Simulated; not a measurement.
Born–Oppenheimer molecular dynamics of BClFH₃O (7 atoms, charge 0, multiplicity 1). It starts at the highest image of a converged band. Of that band: The profile has 2 maxima (images 2, 6) with wells between them (image 3): this band takes more than one step, which may be the mechanism or a detour left from its start path. A structure lower than the first end lies on the path between it and the top, so the climb from that side starts below the end, which may itself be a saddle point or a shallow side well. Neighbouring images differ by up to 1.6 eV, so the band resolves the path poorly. A vibrational analysis at the climbing image gives one clearly imaginary mode, 1145i cm⁻¹: a first-order saddle point.

Theory: RKS PBE0-D4/def2-SVP.

```yaml
ensemble: NVE (velocity Verlet)
time_step: 0.5 fs
steps_asked: 200
starting_velocities_drawn_for: 100 K
seed: 9703
```

First frame:

```xyz
7
Properties=species:S:1:pos:R:3
B -0.021 0.231 0.076
F 0.195 -0.007 1.677
Cl 1.370 -0.442 -0.811
O -1.303 -0.018 -0.287
H -1.386 -0.757 -0.898
H 0.151 1.540 0.316
H 0.221 1.070 1.251
```

(1) What does the run give?

(2) What happens to the structure?

(3) How do temperature and energy run in time?

## Answers

(1) The run went to its last step.

- steps done: 200
- time covered: 100 fs
- mean temperature over the second half: 1076 K
- spread of the potential energy over the second half: 4.1 meV per atom
- mean potential energy of the second half above the start: -90.1 meV per atom

The conserved energy stayed within 0.16 meV per atom of its start (net change -0.12 meV per atom), so the integration is sound. The kinetic energy rose, since the run started high on the potential surface and went downhill. It ends in pieces (BClH2O + FH), so much of that is their flight and rotation, not heat. A run of 0.1 ps of so small a system gives no equilibrium averages. The orbitals stay closed-shell, which can raise the energy where a bond breaks towards radicals; this wasn't checked here.

(2) Between its relaxed ends the band would form B1–H6, F2–H7 and break B1–F2, H6–H7. These pairs go: B1–H6 1.34 → 1.20 Å, F2–H7 1.16 → 0.90 Å, B1–F2 1.63 → 4.18 Å, H6–H7 1.05 → 5.55 Å. In the last frame they stand as after the step (other bonds may differ from the relaxed reactants and products). It ends as BClH2O + FH. Pairs count as bonded within 1.25 times the sum of covalent radii (0.12 Å more for H–H). This is one draw of velocities; another would differ in detail.

(3) 
| time (fs) | T (K) | potential energy less start (eV) | conserved less start (meV/atom) |
| --- | --- | --- | --- |
| 0 | 100 | 0.000 | 0.00 |
| 8 | 63 | 0.024 | 0.02 |
| 16 | 295 | -0.126 | 0.01 |
| 24 | 866 | -0.496 | -0.13 |
| 32 | 1090 | -0.641 | -0.12 |
| 40 | 1134 | -0.669 | -0.11 |
| 48 | 1118 | -0.658 | -0.08 |
| 56 | 1137 | -0.671 | -0.09 |
| 64 | 1031 | -0.602 | -0.07 |
| 72 | 1077 | -0.632 | -0.07 |
| 80 | 1083 | -0.636 | -0.06 |
| 88 | 1081 | -0.634 | -0.06 |
| 96 | 1103 | -0.649 | -0.04 |

The run took 7.8 min on 1 thread of Arm Neoverse V1, on a shared host, peak memory 0.16 GiB.
